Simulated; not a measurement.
Consider the cleavage of the Si–Sb bond: `[SiH3][SbH][Cl]` + `BOCO` → `BOCO[SiH3]` + `[Cl][SbH2]`.

Gas-phase electronic energies from the program, PBE0-D4/def2-TZVP geometries. CCSD(T)/CBS is the MP2 limit (def2-TZVPP, def2-QZVPP) plus CCSD(T) − MP2 in def2-TZVPP, frozen cores. DFT in def2-TZVPP. def2 core potentials past Kr. For Sb outer-core shells are correlated without core-valence functions, which leaves a few kJ/mol of doubt a bond. Each species was taken in one conformer, which may not be the lowest.

| level | ΔE (kJ/mol) |
| --- | --- |
| PBE0-D4 | -34.4 |
| B2PLYP | -52.5 |
| r2SCAN0 | -45.8 |
| HF/def2-SVP | -56.4 |

Question: What does CCSD(T)/CBS give? (An estimate is asked.)

Answer: Computed: -46.0 kJ/mol. The listed levels differ from it by 11.6, -6.5, 0.2, -10.4 kJ/mol.

Largest T1 diagnostic among the species: 0.013.

From PBE to PBE0 (25 % exact exchange), in def2-TZVPP and without D4, ΔE moves by −5.3 kJ/mol. Leaving LDA and LC-ωPBE aside and taking each functional with its dispersion term where it has one, the values, not all of them listed here, spread over 28.4 kJ/mol, from CAM-B3LYP-D4 to PBE-D4. LDA lies −5.0 kJ/mol from PBE without D4.

CCSD(T)/CBS has its own doubt, a few kJ/mol and more with outer-core shells, so smaller differences from it don't rank the levels.

Wall times of runs on species here (4 to 12 atoms): PBE-D4/def2-TZVPP single point (4 runs), 0.85 to 2.4 s each; PBE0-D4/def2-TZVP vibrational analysis (4 runs), 16 s to 3.2 min each. They ran on 2 to 4 threads of various AMD EPYC, Arm Neoverse and Intel Xeon processors (where recorded). Some hosts were shared with other jobs. The program was a development build.
